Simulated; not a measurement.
Reactions of CH2OSSe, SMILES `O=C(S)[SeH]`.

Calculated with an electronic-structure code (gas phase, PBE0-D4/def2-TZVP geometries, no zero-point term in ΔE). CCSD(T)/CBS is the MP2 limit (def2-TZVPP, def2-QZVPP) plus CCSD(T) − MP2 in def2-TZVPP, frozen cores. This one scheme is used for every species. DFT in def2-TZVPP. def2 core potentials past Kr. For Ge, Se, Te outer-core shells are correlated without core-valence functions, which leaves a few kJ/mol of doubt a bond. Scalar relativity is left out up to krypton. One conformer a species, not always the lowest.

```tsv
reaction	CCSD(T)/CBS(def2) (kJ/mol)
`O=C(S)[SeH]` + `OC1([SiH3])CC1` → `OC1([SeH])CC1` + `O=C([SiH3])S`	13
`O=C(S)[SeH]` + SiH₄ → `O=C([SiH3])[SeH]` + H₂S	?
`O=C(S)[SeH]` + `[CH3][AlH][CH]=N` → `N=C[SeH]` + `[CH3][AlH][C](=O)S`	-6
`O=C(S)[SeH]` + `B[CH2][GeH2][SiH3]` → `B[CH2][GeH2][SeH]` + `O=C([SiH3])S`	-54
`O=C(S)[SeH]` + H₂Te → `O=C(S)[TeH]` + H₂Se	-11
```

Q: Fill in the missing values. (Estimate.)

A: The calculation gave: `O=C(S)[SeH]` + SiH₄ → `O=C([SiH3])[SeH]` + H₂S: -9.7 kJ/mol.

Largest T1 diagnostic: 0.017, for `O=C([SiH3])S`.

Wall-clock times of runs on species here (3 to 13 atoms): PBE0-D4/def2-TZVPP single point (15 runs), 0.25 to 4.7 s each; CCSD(T)/def2-TZVPP single point (15 runs), 0.3 s to 4.9 min each. They ran on 2 to 4 threads of various AMD EPYC, Arm Neoverse and Intel Xeon processors (where recorded). Some hosts were shared, and the program was a development build.
